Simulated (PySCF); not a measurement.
An unknown is described by computed data only.

Formula: C6H13AlO.

* Triplet: lowest triplet excitation (Tamm–Dancoff): 4.78 eV [TDA B3LYP/def2-SVPD]
* Dipole: 0.22 D [B3LYP/def2-SVPD]
* 1H NMR: chemical shifts (computed TMS as zero) by class: 4.93 (1 H), 4.12 (2 H), 2.28 (2 H), 1.92 (2 H), 1.87 (1 H), 1.68 (1 H), 1.34 (3 H), 0.98 (1 H) ppm [GIAO PBE0/pcSseg-1]
* Valence photoelectron: vertical ionisation energy: 8.92 eV [ΔSCF B3LYP/def2-SVPD]
* Rotational structure: rotational constants A, B, C: 3.879, 0.753, 0.734 GHz [PBE0-D3(BJ)/def2-SVP]
* NMR, other nuclei: isotropic shieldings of nuclei other than C and H, by class: 224 (1 O), 373 (1 Al) ppm [GIAO PBE0/pcSseg-1]
* Polarisability: 102.0 au [B3LYP/def2-SVPD]
* 13C NMR: chemical shifts (computed TMS as zero) by class: 63.0 (1 C), 27.4 (1 C), 26.2 (2 C), 23.7 (1 C), 18.7 (1 C) ppm [GIAO PBE0/pcSseg-1]

The electronic properties come from PySCF, for the isolated species, density fitting. Levels stand in brackets. Isolated species at its PBE0-D3(BJ)/def2-SVP geometry (one conformer only). Each NMR value is the plain mean over a class of atoms that symmetry, rotation or inversion makes alike.

Question: What is the compound? Reason from the data.

Answer: Numbering: `[CH3:1][CH2:2][O:3][AlH:4][CH:5]1[CH2:6][CH2:7][CH2:8]1`. 6 carbons fall into 5 classes; from least to most shielded: chain sp3 carbon bound to oxygen [C2] (63.0 ppm), four-membered-ring carbon [C7] (27.4 ppm), four-membered-ring carbon [C6/C8] (26.2 ppm, 2 C, up to 2.6 ppm apart in this geometry), methyl carbon [C1] (23.7 ppm), four-membered-ring carbon [C5] (18.7 ppm). Hydrogen classes from least to most shielded: 1 H on an aluminium bonded to C, O and H, Al4 (4.93 ppm), 2 H on an sp3 carbon bound to oxygen, C2 (4.12 ppm), 2 H on 2 four-membered-ring carbons, C6/C8 (2.28 ppm), 2 H on 2 four-membered-ring carbons, C6/C8 (1.92 ppm), 1 H on a four-membered-ring carbon, C7 (1.87 ppm), 1 H on a four-membered-ring carbon, C7 (1.68 ppm), 3 H on a methyl carbon, C1 (1.34 ppm), 1 H on a four-membered-ring carbon, C5 (0.98 ppm). The other shieldings belong to: 224 ppm, oxygen bonded to Al and C [O3]; 373 ppm, aluminium bonded to C, O and H [Al4]. The first electron is taken from the HOMO, whose largest Löwdin shares are 0.30 on a four-membered-ring carbon, 0.18 on the aluminium bonded to C, O and H, 0.12 on the Al–H hydrogen and 0.08 on a four-membered-ring carbon. The optimised geometry has point group C1 and is an asymmetric top. Structure: `CC[O][AlH][CH]1CCC1`. The assignments are read from this structure; whether some other isomer fits the data as well wasn't checked.

Conformer computed: `[CH3:1][CH2:2][O:3][AlH:4][CH:5]1[CH2:6][CH2:7][CH2:8]1`: C1–C2–O3–Al4 42°, C2–O3–Al4–C5 -175°, O3–Al4–C5–C6 43°.

Wall time of the runs with 21 atoms in the input: PBE0/pcSseg-1 NMR shielding, 38 s; PBE0-D3(BJ)/def2-SVP geometry optimisation, 4.9 min; TDDFT B3LYP/def2-SVPD, 6.7 min. They ran on one thread (processor not recorded). Each time covers all that its run computed.
